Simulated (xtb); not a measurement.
Intended: HfI4 (SMILES [I][Hf]([I])([I])[I]), singlet, geometry from GFN2-xTB (such geometries of metal compounds can be far from the true shape), xtb with GFN2-xTB with ALPB(water).

xtb was given this input:
```
$ xtb mol.xyz --gfn 2 --alpb water --json

# file mol.xyz
5

Hf    -0.00000000     0.00000000    -0.00000000
I      2.15787916    -0.67548443    -1.60777706
I      0.88007107     0.43252268     2.59539358
I     -1.18880847     2.31130827    -0.97069936
I     -1.84914175    -2.06834653    -0.01691715

# file .CHRG
1
```

The log (banner, timings and long lists left out):

```
   ID    Z sym.   atoms
    1   72 Hf     1
    2   53 I      2-5

           -------------------------------------------------
          |                Calculation Setup                |
           -------------------------------------------------

           -------------------------------------------------
          |                 G F N 2 - x T B                 |
           -------------------------------------------------

      * Solvation model:               ALPB
        Solvent                        water
        Parameter file                 internal GFN2-xTB/ALPB
        Dielectric constant                8.0200E+01
        Reference state                gsolv [1 M gas/solution]
        Free energy shift                  1.0808E-03 Eh       6.7819E-01 kcal/mol
        Temperature                        2.9815E+02 K
        Density                            1.0000E+00 kg/L
        Solvent mass                       1.8000E+01 g/mol
        Interaction kernel             P16
        Born radius scaling (c1)           1.4744E+00
        Born radii integrator          GBOBC
        Born offset                        0.0000E+00 a0       0.0000E+00 AA
        H-bond correction              true
        Ion screening                  false
        Surface tension                    1.0000E-05 Eh       1.5569E+01 dyn/cm
        Grid points                               230 per atom

          ...................................................
          :                      SETUP                      :
          :.................................................:
          :  # basis functions                  50          :
          :  # atomic orbitals                  45          :
          :  # shells                           15          :
          :  # electrons                        31          :
          :  max. iterations                   250          :
          :  Hamiltonian                  GFN2-xTB          :
          :  restarted?                      false          :
          :  GBSA solvation                   true          :
          :  PC potential                    false          :
          :  electronic temp.          300.0000000     K    :
          :  accuracy                    1.0000000          :
          :  -> integral cutoff          0.2500000E+02      :
          :  -> integral neglect         0.1000000E-07      :
          :  -> SCF convergence          0.1000000E-05 Eh   :
[...]
         :: total energy             -16.533036378471 Eh    ::
[...]
       ...                                ...                  ...
        45                          1.3989988              38.0687
      -------------------------------------------------------------
                  HL-Gap            0.1154743 Eh            3.1422 eV
             Fermi-level           -0.5027810 Eh          -13.6814 eV

     #   Z          covCN         q      C6AA      α(0)
     1  72 Hf       3.150     1.037   135.228    25.033
     2  53 I        0.791    -0.009   372.145    33.303
     3  53 I        0.791    -0.009   372.145    33.303
     4  53 I        0.791    -0.009   372.145    33.303
     5  53 I        0.791    -0.009   372.145    33.303

 Mol. C6AA /au·bohr⁶  :       7842.578829
 Mol. C8AA /au·bohr⁸  :     813048.477785
 Mol. α(0) /au        :        158.244966

Wiberg/Mayer (AO) data.
largest (>0.10) Wiberg bond orders for each atom

 ---------------------------------------------------------------------------
     #   Z sym  total        # sym  WBO       # sym  WBO       # sym  WBO
 ---------------------------------------------------------------------------
     1  72 Hf   3.441 --     5 I    0.860     2 I    0.860     3 I    0.860
                             4 I    0.860
     2  53 I    1.151 --     1 Hf   0.860
     3  53 I    1.151 --     1 Hf   0.860
     4  53 I    1.151 --     1 Hf   0.860
     5  53 I    1.151 --     1 Hf   0.860
 ---------------------------------------------------------------------------

Topologies differ in total number of bonds
Writing topology from bond orders to xtbtopo.mol

molecular dipole:
                 x           y           z       tot (Debye)
 q only:        0.000      -0.000       0.000
   full:        0.000      -0.000       0.000       0.000
molecular quadrupole (traceless):
                xx          xy          yy          xz          yz          zz
 q only:        0.000       0.000      -0.000      -0.000       0.000       0.000
  q+dip:       -0.000       0.000      -0.000      -0.000       0.000       0.000
   full:       -0.000       0.000      -0.000      -0.000       0.000       0.000

           -------------------------------------------------
          | TOTAL ENERGY              -16.533036378471 Eh   |
          | GRADIENT NORM               0.020236989912 Eh/α |
          | HOMO-LUMO GAP               3.142215432984 eV   |
           -------------------------------------------------

normal termination of xtb
```

**Question.** What went wrong, and how is it mended?

**Answer.** A .CHRG file left from another job sets the charge, as no --chrg was typed. The run ends without an error, but with the wrong result: -16.53304 Eh against -17.03802 Eh for the correct input (316.9 kcal/mol). Signs: gap 3.14 eV in place of 3.45 eV; gradient norm 0.020 Eh/bohr in place of 0.000 Eh/bohr. Mend: delete the file or type --chrg.
```diff
-$ xtb mol.xyz --gfn 2 --alpb water --json
+$ xtb mol.xyz --gfn 2 --chrg 0 --uhf 0 --alpb water --json
-# file .CHRG
-1
-
```
